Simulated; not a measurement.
Results of a calculation; reference values are marked as such.
Mg4+, 8 electrons, occupied as [He] 2s2 2p4 (the NIST ground configuration). Level of theory: non-relativistic Kohn-Sham, Wu-Cohen GGA, spin-polarised, spherical densities, point nucleus; open shells are filled with parallel spins first (a radial shooting solver on a logarithmic mesh with Libxc functionals).

Radial electron density D(r) = 4 pi r^2 rho(r):

r (bohr)  D(r) (e/bohr)  spin D(r)
0.009362         0.9695  -0.000227
0.01181           1.454  -0.000291
0.01489           2.147  -0.000309
0.01878           3.111  -0.000153
0.02368           4.400   0.000502
0.02986           6.036    0.00241
0.03736           7.899    0.00703
0.04712           9.962     0.0181
0.05942           11.84     0.0427
0.07494           13.08     0.0940
0.0945            13.23      0.195
0.1192            12.08      0.381
0.1503            9.962      0.695
0.1895            7.811       1.17
0.239             6.738       1.81
0.2991            7.198       2.49
0.3771            8.585       3.03
0.4756            9.416       3.14
0.5998            8.509       2.68
0.7564            5.999       1.82
0.954             3.147      0.931
1.203             1.157      0.336
1.517            0.2801     0.0801
1.913           0.04040     0.0114
2.394          0.003358   0.000924
3.019         0.0001163  0.0000299

D(r) has 2 maxima, at r = 0.0865, 0.479 bohr, and minima at 0.249 bohr, inside which lie 2.22 electrons.

Time and hardware: the run behind this took 0.07 s (wall time) on one thread (processor not recorded).
